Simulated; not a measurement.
The nuclear charge of neutral livermorium is varied continuously with 116 electrons held in [Rn] 5f14 6d10 7s2 7p4 (a fixed model configuration). All-electron calculation, scalar-relativistic Kohn-Sham, LDA (Slater exchange, Perdew-Wang correlation), spin-unpolarised, spherical densities, finite nucleus; Fermi nuclear charge, rms radius 6.12 fm (estimated from 0.836 A^(1/3) + 0.57 fm). Program: a radial shooting solver on a logarithmic mesh with Libxc functionals. By the Hellmann-Feynman theorem dE/dZ = E(electron-nucleus)/Z, the electronic potential at the nucleus (averaged over a nucleus of fixed radius). The scalar-relativistic energy here is not variational (the density holds large components alone), so the two differ by a part that grows with Z.

| Z | E (hartree) | E(electron-nucleus)/Z (hartree) | HOMO | e(HOMO) (eV) | <r> HOMO (bohr) |
|---|---|---|---|---|---|
| 115.8 | -51374.9362 | -1199.39 | 7p | -3.981 | 3.131 |
| 116 | -51620.5791 | -1203.98 | 7p | -5.414 | 3.032 |
| 116.2 | -51867.1842 | -1208.60 | 7p | -6.926 | 2.946 |
| 116.4 | -52114.7563 | -1213.24 | 7p | -8.510 | 2.868 |
| 116.6 | -52363.3002 | -1217.91 | 7p | -10.161 | 2.799 |
| 116.8 | -52612.8208 | -1222.60 | 7p | -11.875 | 2.735 |
| 117 | -52863.3232 | -1227.31 | 7p | -13.648 | 2.677 |

The central difference of E at Z = 116 is -1230.620 hartree, to compare with the third column; the second derivative is -24.1 hartree.

Run times: 7 timed runs behind this took 0.24 to 0.25 s of wall time each (median 0.24 s), on one thread (processor not recorded).
